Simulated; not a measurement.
Am+, 94 electrons, occupied as [Rn] 5f7 7s1.

Method: Dirac Kohn-Sham, PBE, spin-unpolarised, spherical densities, point nucleus; open shells fill j = l - 1/2 first; computed with a radial shooting solver on a logarithmic mesh with Libxc functionals.

Energy parts (eV):
part                       energy
total                  -830513.53
kinetic                1038928.81
electron-nucleus      -2163421.35
Hartree                 307815.04
exchange-correlation    -13836.03

Orbitals (lengths in bohr, moments of r in powers of bohr; r(90%) holds 90 % of the orbital's charge):
orbital,occ.,eigenvalue (eV),r(90%)
1s1/2,2,-125342.1,0.0241
2s1/2,2,-23699.19,0.0852
2p1/2,2,-22866.70,0.0736
2p3/2,4,-18367.64,0.0878
3s1/2,2,-6046.474,0.207
3p1/2,2,-5669.795,0.199
3p3/2,4,-4624.247,0.226
3d3/2,4,-4038.977,0.201
3d5/2,6,-3830.978,0.209
4s1/2,2,-1572.442,0.435
4p1/2,2,-1401.441,0.437
4p3/2,4,-1124.438,0.489
4d3/2,4,-855.6287,0.495
4d5/2,6,-805.2877,0.510
4f5/2,6,-451.4863,0.512
4f7/2,8,-438.0073,0.519
5s1/2,2,-356.9824,0.884
5p1/2,2,-289.1165,0.924
5p3/2,4,-221.0950,1.04
5d3/2,4,-122.3629,1.18
5d5/2,6,-112.2595,1.22
5f5/2,6,-9.0096,2.19
5f7/2,1,-7.8650,2.31
6s1/2,2,-56.6124,1.98
6p1/2,2,-37.0692,2.25
6p3/2,4,-26.5243,2.65
7s1/2,1,-9.0129,5.40

The highest occupied level is 5f7/2 at -7.865 eV. The density falls to 0.001 e/bohr^3 at r = 4.54 bohr.

Run time: the calculation behind this took 0.21 s on one thread of Arm Neoverse V2. The host was shared with other jobs, which can slow a run.
